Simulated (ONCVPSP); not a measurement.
# Pseudopotential generation for lithium (Li): ONCV, PBEsol, scalar-relativistic.

ONCVPSP 4.0.1 input, shortened (lines: element, Z, core and valence counts, functional; n l f; lmax; l rc ep ncon nbas qcut; lloc lpopt rc5 dvloc0; l nproj debl; icmod fcfact rcfact), PBEsol, scalar-relativistic:

```
  Li 3.00    1    1  -116133      upf
    1    0    2.00
    2    0    0.50
    2
    0    2.65    0.00    4    8    2.30
    1    2.25    0.26    4    8    3.80
    2    2.25    0.05    5    8    3.70
    1    5    2.25    0.00
    0    1    3.30
    1    0    3.60
    2    3    1.30
    3    2.75    1.75
```

In the p channel the program set the typed energies aside and used 0.050 Ha.

Results:

```
Cutoffs needed             : 2.0 Ha and 5.6 Ha (the cutoffs (Ha) at which the residual kinetic energy of the hardest occupied pseudo-wave falls to 1 and 0.1 mHa per electron) The cutoffs count occupied waves only; projector 3 of the d channel, the hardest unoccupied one, needs 10 Ha at the loose tolerance.
Ghost test                 : no bound ghost flagged; no localised positive-energy state flagged
Largest excitation error   : -1.4 meV (all-electron minus pseudo) for 2s1, out of 2 test configurations
rms error of d²Exc/dni dnj : 7.47 mHa without and 2.16 mHa with the model core
```

Generation and tests took about 1.7 s on one core of a shared server CPU.
